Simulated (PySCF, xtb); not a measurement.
Si(Me)(OH)(SeH)2 (CH₆OSe₂Si), SMILES [Si](O)([SeH])(C)[SeH].

GFN2-xTB run with xtb 6.7.1 at its own geometry gives an orbital gap of 3.75 eV and a dipole moment of 1.52 D.

The structure is a stationary point at PBE0-D3(BJ)/def2-SVP. Other conformers were not sampled.

Question: What does PySCF with PBE/def2-TZVP give? (Estimate from the structure and the level; the computed values follow.)

Answer: gap 4.61 eV (levels -5.88 and -1.28 eV), dipole 0.27 D.
